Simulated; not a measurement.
Reactions of `CC(S)BO`.

Isolated molecules relaxed with PBE0-D4/def2-TZVP; ΔE leaves out vibrations. CBS: MP2 limit from def2 TZ/QZ plus the TZ coupled-cluster correction, frozen cores. This one scheme is used for every species. Functionals use def2-TZVPP. Elements past krypton have def2 core potentials. For Sb outer-core shells are correlated without core-valence functions, which leaves a few kJ/mol of doubt a bond. Each species was taken in one conformer, which may not be the lowest.

```csv
reaction,PBE0-D4 (kJ/mol)
`CC(S)BO` + CH₃OH → `COBO` + `CCS`,-134
`CC(S)BO` + `OCO` → `OBOCO` + `CCS`,-121
`CC(S)BO` + `CNCO` → `OBNCO` + `CC(C)S`,-146
`CC(S)BO` + `CB[CH2][SbH2]` → `CBCBO` + `C[CH](S)[SbH2]`,25
`CC(S)BO` + `C=[C](O)[AlH2]` → `C=[C]([AlH2])BO` + `CC(O)S`,10
`CC(S)BO` + `CC(=N)S` → `CC(=N)SBO` + `CCS`,-65
`CC(S)BO` + CH₃SH → `CSC(C)S` + `BO`,48
`CC(S)BO` + `CCOC#N` → `N#COBO` + `CCC(C)S`,-147
`CC(S)BO` + `OCS` → `OBSCO` + `CCS`,-84
`CC(S)BO` + `NCS` → `OBNCS` + `CCS`,-120
```

(1) Give the CCSD(T)/CBS values in the same order. (An estimate is asked.)

Largest T1 diagnostic: 0.015, for `N#COBO`.

## Answers

(1) The calculation gave: -136, -124, -150, 24, 2, -63, 43, -153, -81, -117 kJ/mol.

Wall times of runs on species here (5 to 15 atoms): PBE0-D4/def2-TZVPP single point (27 runs), 0.35 to 7 s each; PBE0-D4/def2-TZVP vibrational analysis (16 runs), 7.5 s to 4.3 min each. They ran on 2 to 4 threads of various AMD EPYC, Arm Neoverse and Intel Xeon processors (where recorded). Some hosts were shared, and the program was a development build.
